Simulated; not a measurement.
Reaction (substitution at a C–S bond): `CCCCSC` + `NBCBr` → `CNBCBr` + `CCCCS`

Calculated with an electronic-structure code (gas phase, PBE0-D4/def2-TZVP geometries, no zero-point term in ΔE). CCSD(T)/CBS adds triple-zeta CCSD(T) − MP2 to the extrapolated MP2 energy (def2 sets, frozen cores). Functionals use def2-TZVPP. For Br outer-core shells are correlated without core-valence functions, which leaves a few kJ/mol of doubt a bond. Scalar relativity is left out up to krypton. One conformer a species, not always the lowest.

```
    level  ΔE (kcal/mol)
r2SCAN-D4            9.5
      PBE            8.9
```

Question: What does CCSD(T)/CBS give? (Best estimate.)

Answer: the program gave: +8.9 kcal/mol. The listed levels differ from it by 0.6, 0.0 kcal/mol.

Largest T1 diagnostic among the species: 0.010.

The D4 term adds +0.8 kcal/mol with B3LYP and +0.4 kcal/mol with PBE0; it sums over pairs of atoms, weighted by their polarisabilities, and B3LYP, whose exchange is more repulsive, gets the larger term. In def2-TZVPP, CCSD(T) changes the Hartree–Fock value by +1.4 kcal/mol (the triples alone add +0.4 kcal/mol) and MP2 changes it by +2.8 kcal/mol.

B3LYP here is the variant with VWN-RPA as its local correlation; programs differ in this.

CCSD(T)/CBS has its own doubt, a few kJ/mol and more with outer-core shells, so smaller differences from it don't rank the levels.

Wall times of runs on species here (9 to 18 atoms): PBE0-D4/def2-TZVPP single point (4 runs), 2.6 to 4.6 s each on 2 to 4 threads, plus one NVIDIA H100 GPU for one of the runs; CCSD(T)/def2-TZVPP single point (4 runs), 10 s to 18 min each on 2 to 4 threads, plus one NVIDIA H100 GPU for one of the runs. They ran on AMD EPYC 7R13 or Arm Neoverse V1. The hosts and some GPUs were shared, so the times are rough. The program was a development build.
